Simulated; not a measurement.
The numbers below are computed, except where a source is named.
Task: These are the eigenvalues of the occupied orbitals of an atom or ion with whole-number occupations (eV). Level of theory: Dirac Kohn-Sham, exchange-only PBE, spin-unpolarised, spherical densities, finite nucleus; Fermi nuclear charge, rms radius of each element as measured or else 0.836 A^(1/3) + 0.57 fm (a radial shooting solver on a logarithmic mesh with Libxc functionals).

1s1/2: -129229.4
2s1/2: -25233.59
2p1/2: -24430.20
2p3/2: -19688.97
3s1/2: -7080.887
3p1/2: -6708.448
3p3/2: -5600.791
3d3/2: -5009.799
3d5/2: -4790.152
4s1/2: -2446.520
4p1/2: -2274.766
4p3/2: -1974.678
4d3/2: -1701.102
4d5/2: -1645.978
4f5/2: -1286.633
4f7/2: -1271.364
5s1/2: -1123.226
5p1/2: -1049.349
5p3/2: -956.5641

Which element is it, and in what charge state? The configuration may be excited. Open shells, if any, fill j = l - 1/2 first.

Result: Z = 96, curium, charge +30: Cm30+ in [Kr] 4d10 4f14 5s2 5p4. The list shows which subshells hold electrons but not how many an open one holds; the 1s level, -4749.1 hartree, gives Z - s = 97.5 by -(Z - s)^2/2, which with screening and relativity narrows Z to a few neighbours, and the depths of the outer levels then fix element, charge and occupations together.

Time and hardware: the calculation behind this took 0.12 s (wall time) on one thread (processor not recorded).
